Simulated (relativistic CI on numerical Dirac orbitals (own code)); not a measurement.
Energy levels of Th56+

Calculated at this level of theory: Dirac-Coulomb-Breit CI, KLI orbitals optimised for each configuration, model QED, unscaled Slater integrals (own radial code, finite nucleus).

CI space (outside the closed core [Ar] 3d10): 4s2 4p4, 4s 4p5, 4s2 4p3 4d, 4p6, 4s2 4p3 4f, 4s 4p4 4d, 4s 4p4 4f, 4s2 4p2 4d 4f, 4p5 4d, 4s 4p3 4d2, 4p5 4f, 4p4 4d2, 4p3 4d3, 4p3 4d2 4f. Double excitations out of closed p, d and f shells are left out; levels of such configurations are missing from the list, as are those of other unlisted configurations, and high levels can miss mixing partners.

The lowest level is 4s2 4p4 3P_2, with 68 % of that term; Hund's rules for 4s2 4p4 give 3P with J = 2, in agreement.

| No. | Configuration | Term | J | E (Ry) | % | Landé g | jj configuration (%) |
| --- | --- | --- | --- | --- | --- | --- | --- |
| 1 | 4s2 4p4 | 3P | 2 | 0.0000 | 68 | 1.333 | 4p3/2^2 (100) |
| 2 | 4s2 4p4 | 1S | 0 | 0.9850 | 65 |  | 4p3/2^2 (100) |
| 3 | 4s2 4p3 4d | 3D° | 2 | 15.4441 | 32 | 1.045 | 4p3/2 4d3/2 (99) |
| 4 | 4s2 4p3 4d | 3P° | 0 | 15.7288 | 63 |  | 4p3/2 4d3/2 (99) |
| 5 | 4s2 4p3 4d | 3D° | 1 | 15.8250 | 33 | 1.104 | 4p3/2 4d3/2 (99) |
| 6 | 4s2 4p3 4d | 3F° | 3 | 15.8574 | 28 | 1.087 | 4p3/2 4d3/2 (98) |
| 7 | 4s2 4p3 4d | 3F° | 4 | 19.7284 | 50 | 1.252 | 4p3/2 4d5/2 (99) |
| 8 | 4s2 4p4 | 3P | 1 | 19.7763 | 100 | 1.493 | 4p1/2 4p3/2^3 (100) |
| 9 | 4s2 4p3 4d | 3D° | 2 | 20.1416 | 34 | 1.236 | 4p3/2 4d5/2 (98) |
| 10 | 4s2 4p4 | 1D | 2 | 20.2087 | 68 | 1.150 | 4p1/2 4p3/2^3 (99) |
| 11 | 4s2 4p3 4d | 3D° | 3 | 21.2111 | 43 | 1.206 | 4p3/2 4d5/2 (97) |
| 12 | 4s2 4p3 4d | 3D° | 1 | 21.5780 | 35 | 1.055 | 4p3/2 4d5/2 (98) |
| 13 | 4s 4p5 | 3P° | 2 | 30.4921 | 92 | 1.481 | 4s 4p3/2^3 (92) |
| 14 | 4s 4p5 | 1P° | 1 | 31.7611 | 52 | 1.176 | 4s 4p3/2^3 (85) |
| 15 | 4s2 4p3 4d | 3F° | 2 | 34.7246 | 44 | 1.033 | 4p1/2 4p3/2^2 4d3/2 (98) |
| 16 | 4s2 4p3 4d | 3D° | 1 | 34.7325 | 44 | 1.003 | 4p1/2 4p3/2^2 4d3/2 (97) |
| 17 | 4s2 4p3 4d | 5D° | 0 | 34.7914 | 54 |  | 4p1/2 4p3/2^2 4d3/2 (98) |
| 18 | 4s2 4p3 4d | 3G° | 3 | 35.1176 | 34 | 1.073 | 4p1/2 4p3/2^2 4d3/2 (97) |
| 19 | 4s2 4p3 4d | 3G° | 4 | 35.5021 | 50 | 1.047 | 4p1/2 4p3/2^2 4d3/2 (99) |
| 20 | 4s2 4p3 4d | 3F° | 2 | 36.1469 | 67 | 0.803 | 4p1/2 4p3/2^2 4d3/2 (98) |
| 21 | 4s2 4p3 4d | 3D° | 3 | 36.9719 | 40 | 1.180 | 4p1/2 4p3/2^2 4d3/2 (97) |
| 22 | 4s2 4p3 4d | 3P° | 2 | 37.1341 | 32 | 1.259 | 4p1/2 4p3/2^2 4d3/2 (93) |
| 23 | 4s2 4p3 4d | 3S° | 1 | 37.3024 | 36 | 1.524 | 4p1/2 4p3/2^2 4d3/2 (91) |
| 24 | 4s2 4p3 4f | 3F | 3 | 37.9117 | 32 | 0.978 | 4p3/2 4f5/2 (97) |
| 25 | 4s2 4p3 4d | 3D° | 1 | 38.0702 | 45 | 0.858 | 4p1/2 4p3/2^2 4d3/2 (94) |
| 26 | 4s2 4p3 4f | 3F | 2 | 38.3046 | 39 | 0.907 | 4p3/2 4f5/2 (98) |
| 27 | 4s2 4p3 4f | 3G | 4 | 38.4762 | 29 | 1.081 | 4p3/2 4f5/2 (88) |
| 28 | 4s2 4p3 4f | 3D | 1 | 38.5344 | 57 | 0.475 | 4p3/2 4f5/2 (98) |
| 29 | 4s2 4p3 4d | 3D° | 3 | 38.8268 | 53 | 1.309 | 4p1/2 4p3/2^2 4d5/2 (99) |
| 30 | 4s2 4p3 4d | 5D° | 4 | 38.8603 | 53 | 1.301 | 4p1/2 4p3/2^2 4d5/2 (99) |

Energies count from the lowest computed level; ° marks odd parity. Filled j subshells are mostly left out of the jj labels.

The mean weight of the leading LS term, summed over parents, in these 30 levels is 49 %, and that of the leading jj configuration (from the same eigenvectors) 97 %, so jj coupling describes them better and the LS labels are nominal.

At this charge energies of transitions that change n are usually good to better than 1 %, and those within a shell (Δn = 0) to a few per cent.

LS names give the leading component of a level, which can be under half, so a name can repeat, a term be missing and a line seem to break the LS rules.

The run behind this needed 2.4 s of wall time on one thread of Arm Neoverse V2. The host was shared with other jobs.
